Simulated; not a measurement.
Consider the substitution at a C–C bond: `CC(C)C` + `NB(F)Cl` → `CC(C)NB(F)Cl` + CH₄.

Calculated with an electronic-structure code (gas phase, PBE0-D4/def2-TZVP geometries, no zero-point term in ΔE). CCSD(T)/CBS adds triple-zeta CCSD(T) − MP2 to the extrapolated MP2 energy (def2 sets, frozen cores). This one scheme is used for every species. Functionals use def2-TZVPP. B3LYP here is the variant with VWN-RPA as its local correlation; programs differ in this. One conformer a species, not always the lowest.

(1) Is it downhill or uphill in electronic energy at CCSD(T)/CBS, and by how much? (Best estimate.)

(2) What do these levels give: PBE0-D4, B3LYP-D4, B2PLYP, r2SCAN, MP2/def2-TZVPP, CCSD(T)/def2-TZVPP? (Best estimate.)

Largest T1 diagnostic among the species: 0.011.

Answers

(1) The calculation gave: Uphill: ΔE = +2.6 kcal/mol.

(2) The calculation gave: PBE0-D4 2.4, B3LYP-D4 1.6, B2PLYP 2.7, r2SCAN 2.7, MP2/def2-TZVPP 2.8, CCSD(T)/def2-TZVPP 2.5 kcal/mol.

The D4 term adds −1.2 kcal/mol with B3LYP and −0.8 kcal/mol with PBE0; it sums over pairs of atoms, weighted by their polarisabilities, and B3LYP, whose exchange is more repulsive, gets the larger term. In def2-TZVPP, CCSD(T) changes the Hartree–Fock value by −1.3 kcal/mol (the triples alone add −0.5 kcal/mol) and MP2 changes it by −1.1 kcal/mol.

Wall-clock times of runs on species here (5 to 15 atoms): PBE0-D4/def2-TZVPP single point (4 runs), 0.25 to 2.6 s each on 2 to 4 threads, plus one NVIDIA H100 GPU for one of the runs; PBE0-D4/def2-TZVP vibrational analysis (3 runs), 1.7 to 89 s each on 2 to 4 threads. They ran on AMD EPYC 7R13 or Intel Xeon 6975P-C (where recorded). Some hosts and some GPUs were shared with other jobs. The program was a development build.
